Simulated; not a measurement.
Reactions of CH$_{7}$GaSSi, SMILES `[CH3][GaH][SiH2]S`.

Program: an electronic-structure code. Geometries: PBE0-D4/def2-TZVP. ΔE: electronic, gas phase. CBS: MP2 limit from def2 TZ/QZ plus the TZ coupled-cluster correction, frozen cores. This one scheme is used for every species. DFT in def2-TZVPP. B3LYP here is the variant with VWN-RPA as its local correlation; programs differ in this. For Ga outer-core shells are correlated without core-valence functions, which leaves a few kJ/mol of doubt a bond. Scalar relativity is left out up to krypton. Each species was taken in one conformer, which may not be the lowest. Close contacts that the SMILES don't draw, and that count in the energies: S···Ga 2.84 Å in `[CH3][GaH][SiH2]S`.

```tsv
reaction	B3LYP-D4 (kJ/mol)	PBE-D4 (kJ/mol)
`[CH3][GaH][SiH2]S` + `BO` → `BO[SiH2]S` + `[CH3][GaH2]`	-74	-45
`[CH3][GaH][SiH2]S` + HCl → `S[SiH2]Cl` + `[CH3][GaH2]`	-81	-64
`[CH3][GaH][SiH2]S` + `NCF` → `[CH3][GaH][NH]CF` + `[SiH3]S`	-37	-18
`[CH3][GaH][SiH2]S` + `CNC` → `CN(C)[SiH2]S` + `[CH3][GaH2]`	-46	-25
`[CH3][GaH][SiH2]S` + `B1CS1` → `[CH3][GaH][B]1CS1` + `[SiH3]S`	6	15
`[CH3][GaH][SiH2]S` + `CO[SiH3]` → `[SiH3]OC[SiH2]S` + `[CH3][GaH2]`	26	41
`[CH3][GaH][SiH2]S` + `CCNC` → `CC[N](C)[GaH][CH3]` + `[SiH3]S`	-39	-21
`[CH3][GaH][SiH2]S` + `BNC` → `BN(C)[SiH2]S` + `[CH3][GaH2]`	-18	3
`[CH3][GaH][SiH2]S` + `[SiH3]OCS` → `SCO[SiH2]S` + `[CH3][GaH][SiH3]`	-25	-20
`[CH3][GaH][SiH2]S` + NH₃ → `[CH3][GaH][NH2]` + `[SiH3]S`	-37	-18
```

Problem. Give the CCSD(T)/CBS values in the same order. (Estimate.)

Solution. Computed: -73, -80, -42, -44, 1, 28, -44, -21, -23, -41 kJ/mol.

Largest T1 diagnostic: 0.016, for `B1CS1`.

Wall-clock times of runs on species here (2 to 18 atoms): PBE-D4/def2-TZVPP single point (24 runs), 0.25 to 8.1 s each on 2 to 4 threads, plus one NVIDIA H100 GPU for one of the runs; PBE0-D4/def2-TZVP vibrational analysis (18 runs), 1.5 s to 4.9 min each on 2 to 4 threads. They ran on various AMD EPYC, Arm Neoverse and Intel Xeon processors (where recorded). Some hosts and some GPUs were shared, so the times are rough. The program was a development build.
